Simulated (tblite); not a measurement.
Species: CH₉FNSi₄ (doublet state).
Geometry (GFN2-xTB, Å), atoms numbered from 1 in this order:
```
atom  x, y, z in Å
F1     3.675    0.324   -0.502
Si2    2.461    0.849    0.441
Si3    0.686   -0.067   -0.671
C4     0.166   -1.940   -0.612
Si5   -1.415   -1.437    0.336
N6    -0.825    0.207    0.248
Si7   -1.592    1.651    0.800
H8     2.525    2.302    0.268
H9     3.010    0.561    1.774
H10    0.849   -2.583   -0.062
H11   -0.005   -2.415   -1.574
H12   -2.683   -1.631   -0.363
H13   -1.496   -1.911    1.718
H14   -0.528    2.639    0.999
H15   -2.559    2.121   -0.198
H16   -2.275    1.340    2.057
```

Computed values, GFN2-xTB/tblite, gas phase, harmonic and unscaled. This tight-binding method is rough: wavenumbers can miss measured ones by several per cent, in bad cases by 10 to 20. Modes of hydrogen on silicon can be 10 to 20 % off. One conformer, not necessarily the lowest. Open shells enter through the occupations alone, without spin polarisation, and single modes of such species can be off by tens of per cent.

Harmonic wavenumbers (cm⁻¹): 28.4, 43.4, 55.5, 75.4, 121.2, 147.8, 195.5, 207.0, 308.6, 386.2, 444.8, 447.2, 499.5, 511.6, 557.0, 578.7, 590.6, 612.4, 652.4, 671.5, 712.9, 750.4, 766.2, 771.2, 784.0, 792.8, 806.8, 823.2, 835.9, 888.5, 1044.6, 1059.2, 1457.6, 2160.6, 2212.2, 2221.1, 2233.0, 2237.4, 2245.3, 2275.0, 2993.5, 3013.1.

A = 1781, B = 788.5, C = 587.9 MHz; mass 165.980 u (most abundant isotopes); point group C1, symmetry number 1; spin multiplicity 2.

Task: Zero-point energy?

Result: Half the sum of the wavenumbers: 20110 cm⁻¹ = 240.56 kJ/mol.

Task: Entropy at 500 K, 1 bar (ideal gas, RRHO, classical rotation)?

Result: Translation 183.36, rotation 133.41, vibration 264.04, spin (R ln 2) 5.76: S = 586.6 J/(mol K).

Task: And Cp and H(500 K) − H(0)?

Result: Cp = 251.07 J/(mol K), of which vibrations give 217.81 (their classical limit is 42 R = 349.2); H(500 K) − H(0) = 79.50 kJ/mol without the zero-point energy, 62.87 from vibrations.

Task: Blend soft modes into free rotors: weight 1/[1 + (100 cm⁻¹/ν̃)⁴] for the oscillator and the rest for a rotor with moment μB/(μ + B), μ = h/(8π²ν), B = 10⁻⁴⁴ kg m². What vibrational entropy results?

Result: 233.81 J/(mol K) in place of 264.04, which changes −T·S at 500 K by +15.12 kJ/mol.

Task: What must be added to the electronic energy to get the Gibbs energy at 500 K and 1 bar?

Result: ZPE + [H(500 K) − H(0)] − T·S = 240.56 + 79.50 − 293.28 = 26.78 kJ/mol.

Task: Which modes carry the vibrational entropy at 500 K?

Result: 28.4 cm⁻¹: 29.14; 43.4 cm⁻¹: 25.62; 55.5 cm⁻¹: 23.58; 75.4 cm⁻¹: 21.04; 121.2 cm⁻¹: 17.11; 147.8 cm⁻¹: 15.49 J/(mol K); the other 36 give 132.08 together.

Hindered rotation and anharmonicity are outside this model. Other conformers, if any are populated, would add a mixing term that is left out. The structure is chiral; the term R ln 2 for an equal mix with its mirror image is left out.

On one thread, Arm Neoverse V2 (aarch64), shared host with 96 logical CPUs at a one-minute load of 45, this took 0.69 s of wall time. The figure is for the frequency step alone.
